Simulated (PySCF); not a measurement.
Al(H)2(Me)(SH2) (CH₇AlS), SMILES S.[CH3][AlH2] (of its parts, which are bonded in the computed structure), neutral, multiplicity 1. Atoms are numbered in the order given.

```xyz
10

Al    -0.7933    -0.8291     0.0000
H     -1.5943    -0.6795     1.3723
H     -1.5943    -0.6795    -1.3723
C      0.9273    -1.8016     0.0000
H      1.5403    -1.5845    -0.8925
H      0.7528    -2.8931     0.0000
H      1.5403    -1.5845     0.8925
S      0.1257     1.6284     0.0000
H      1.0466     1.4773     0.9814
H      1.0466     1.4773    -0.9814
```

Geometry: B3LYP-D3(BJ)/def2-SVP.

Computed with CAM-B3LYP/def2-TZVPD (PySCF).

ESP charges are fitted to the potential on shells at 1.4 to 2.0 van der Waals radii. Atomic charges (e):

| atom | ESP fit | IAO |
|---|---|---|
| Al1 | 0.84 | 0.61 |
| H2 | … | -0.23 |
| H3 | … | -0.23 |
| C4 | -0.81 | -0.80 |
| H5 | … | 0.13 |
| H6 | … | 0.15 |
| H7 | … | 0.13 |
| S8 | -0.20 | 0.01 |
| H9 | … | 0.12 |
| H10 | … | 0.12 |

Fill in the missing entries. (The exact figures need the calculation; the answer reports its results.)


- H2, ESP fit: -0.32
- H3, ESP fit: -0.32
- H5, ESP fit: 0.14
- H6, ESP fit: 0.17
- H7, ESP fit: 0.14
- H9, ESP fit: 0.19
- H10, ESP fit: 0.19
